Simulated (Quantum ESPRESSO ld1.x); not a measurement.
Values are calculated unless marked as measured or tabulated.
Lr2+, 101 electrons, occupied as [Hg] 5f14 6p5 7s1 6f1 (not the ground configuration). Level of theory: scalar-relativistic Kohn-Sham, LDA (Slater exchange, Perdew-Wang correlation), spin-polarised, spherical densities, point nucleus; open shells are filled with parallel spins first (ld1.x of Quantum ESPRESSO 7.5).

Normalised radial functions P(r) = r R(r), r in bohr:

r            6p up    5f up  5f down
0.0008066   0.0026   0.0000   0.0000
0.001335    0.0057   0.0000   0.0000
0.002192    0.0121   0.0000   0.0000
0.003629    0.0258   0.0000   0.0000
0.006008    0.0528   0.0000   0.0000
0.009945    0.0997   0.0003   0.0003
0.01633     0.1603   0.0017   0.0017
0.02703     0.1866   0.0090   0.0091
0.04475     0.0649   0.0427   0.0429
0.07407    -0.2012   0.1604   0.1612
0.1216     -0.1595   0.4134   0.4154
0.2013      0.3205   0.5900   0.5928
0.3333     -0.0314   0.0898   0.0899
0.5517     -0.4733  -0.8661  -0.8704
0.906       0.5573  -1.0456  -1.0482
1.5         0.9276  -0.5456  -0.5417
2.483       0.3220  -0.1436  -0.1389
4.109       0.0253  -0.0144  -0.0134
6.748       0.0002  -0.0003  -0.0003
11.17       0.0000  0.0000  0.0000
18.49       0.0000   0.0000   0.0000

6p up: eigenvalue -54.531 eV, 4 radial nodes at r = 0.0510, 0.145, 0.327, 0.721 bohr, <r> = 1.47 bohr, 90 % of the charge inside 2.11 bohr. 5f up: eigenvalue -37.094 eV, 1 radial node at r = 0.350 bohr, <r> = 0.975 bohr, 90 % of the charge inside 1.54 bohr. 5f down: eigenvalue -36.666 eV, 1 radial node at r = 0.350 bohr, <r> = 0.969 bohr, 90 % of the charge inside 1.53 bohr.

The run behind this took 1.3 s of wall time on one thread (processor not recorded).
